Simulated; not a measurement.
Cost and result up the ladder for Cu(PH3)(OMe) (CH6CuOP) (10 atoms). The state is a singlet with charge 0. Geometry: PBE0-D4/def2-SVP.

Cartesian coordinates in Å:
```
Cu -0.414 0.183 -0.303
P -2.142 1.058 0.625
H -2.798 0.349 1.666
H -3.292 1.367 -0.150
H -2.024 2.305 1.294
O 0.986 -0.533 -1.139
C 2.139 -1.054 -0.613
H 2.755 -0.322 -0.038
H 2.808 -1.435 -1.417
H 1.983 -1.918 0.076
```

The program on 4 threads of AMD EPYC 7571 on a shared host. Times are rough, and most runs start from the orbitals of an earlier one. ωB97M-V/def2-TZVP serves as the yardstick here, not as an exact answer. Differences are given only for rows in sets of like size (and for xTB, whose basis is part of the method), since another set adds its own error. Binding counts from free atoms at the same level (Cu doublet, P quartet, H doublet, O triplet, C triplet; other spins of the atoms weren't run), without zero-point energy or a counterpoise term.

LC-ωPBE has ω = 0.4 bohr⁻¹. HSE06 is defined as in plane-wave codes, on full-range PBE exchange. Correlated methods freeze 16 core orbitals.

Correlated methods converge slowly with the basis.

```
                         level  functions  wall time
               PBE-D4/def2-SVP        107      1.9 s
              PBE0-D4/def2-SVP        107      3.1 s
PBE-D4/def2-TZVP (with forces)        180      4.1 s
             LC-ωPBE/def2-TZVP        180      4.9 s
             PBE-D4/def2-TZVPD        222        5 s
             PBE0-D4/def2-TZVP        180        6 s
            HSE06-D4/def2-TZVP        180        6 s
        CAM-B3LYP-D4/def2-TZVP        180        6 s
            BHLYP-D4/def2-TZVP        180      6.5 s
           r2SCAN-D4/def2-TZVP        180        7 s
            PBE0-D4/def2-TZVPD        222      7.5 s
             ωB97X-V/def2-TZVP        180       14 s
             ωB97M-V/def2-TZVP        180       15 s
             CCSD(T)/def2-TZVP        180       93 s
```

Estimate what each level gives for the binding energy per atom (eV).


```csv
level,binding energy per atom (eV),difference from ωB97M-V/def2-TZVP (eV)
PBE-D4/def2-SVP,3.31,–
PBE0-D4/def2-SVP,3.20,–
PBE-D4/def2-TZVP (with forces),3.27,0.06
LC-ωPBE/def2-TZVP,3.18,-0.03
PBE-D4/def2-TZVPD,3.28,0.06
PBE0-D4/def2-TZVP,3.17,-0.04
HSE06-D4/def2-TZVP,3.17,-0.04
CAM-B3LYP-D4/def2-TZVP,3.22,0.01
BHLYP-D4/def2-TZVP,3.07,-0.14
r2SCAN-D4/def2-TZVP,3.23,0.02
PBE0-D4/def2-TZVPD,3.18,-0.03
ωB97X-V/def2-TZVP,3.23,0.01
ωB97M-V/def2-TZVP,3.21,0.00
CCSD(T)/def2-TZVP,3.07,-0.15
```
